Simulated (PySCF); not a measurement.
Radial density of Po⁷²⁺ (polonium, charge +72)

B2PLYP, [Ne] 3s2, closed-shell 1S. Computed with PySCF 2.14 in an uncontracted even-tempered set (16 s from 24 bohr⁻², ratio 2.5; 10 p from 31 bohr⁻², ratio 2.5; 4 d from 110 bohr⁻², ratio 2.7; 4 f from 170 bohr⁻², ratio 2.7), with the non-relativistic Hamiltonian (point nucleus).

```tsv
r (bohr)	4πr²ρ (e/bohr)
0.000271	0.3769
0.000456	1.034
0.000767	2.776
0.00129	7.192
0.00217	17.55
0.00365	38.73
0.00614	72.24
0.0103	102.5
0.0174	99.67
0.0292	90.60
0.0491	125.0
0.0826	75.94
0.139	20.49
0.234	7.113
0.393	0.1278
```

A non-relativistic calculation at this Z misses sizeable relativistic shifts. Spin-orbit coupling, which splits the p, d and f shells strongly at this Z, is absent.
